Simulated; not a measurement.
Values are calculated unless marked as measured or tabulated.
Species: Lr III. Configuration: [Rn] 5f14 6d1 (not the ground configuration). Code: a radial shooting solver on a logarithmic mesh with Libxc functionals. Model: scalar-relativistic Kohn-Sham, LDA (Slater exchange, Perdew-Wang correlation), spin-unpolarised, spherical densities, finite nucleus; Fermi nuclear charge, rms radius 5.95 fm (estimated from 0.836 A^(1/3) + 0.57 fm).

Unscreened Slater integrals over Kohn-Sham orbitals (hartree).

integral,value
"F0(6d,6d)",0.36877
"F2(6d,6d)",0.19321
"F4(6d,6d)",0.12714
"F0(6d,5f)",0.46624
"F2(6d,5f)",0.13108
"F4(6d,5f)",0.065088
"G1(6d,5f)",0.063890
"G3(6d,5f)",0.048780
"G5(6d,5f)",0.036935
"F0(6d,6p)",0.44019
"F2(6d,6p)",0.19894
"G1(6d,6p)",0.21158
"G3(6d,6p)",0.13145
"F0(6d,6s)",0.45945
"G2(6d,6s)",0.090893
"F0(5f,5f)",0.92276
"F2(5f,5f)",0.45585
"F4(5f,5f)",0.29772
"F6(5f,5f)",0.21876
"F0(5f,6p)",0.69186
"F2(5f,6p)",0.29074
"G2(5f,6p)",0.17725
"G4(5f,6p)",0.13199
"F0(5f,6s)",0.82151
"G3(5f,6s)",0.24425
"F0(6p,6p)",0.60002
"F2(6p,6p)",0.32709
"F0(6p,6s)",0.66449
"G1(6p,6s)",0.39687
"F0(6s,6s)",0.76670

Derived for the open shells (J is the average intra-shell exchange parameter used in DFT+U). 6d: Racah B = F2/49 - 5 F4/441 = 0.002501 hartree, C = 35 F4/441 = 0.01009 hartree, C/B = 4.03, F4/F2 = 0.658, J = (F2 + F4)/14 = 0.02288 hartree.

Run time: the run behind this needed 0.19 s on one thread (processor not recorded).
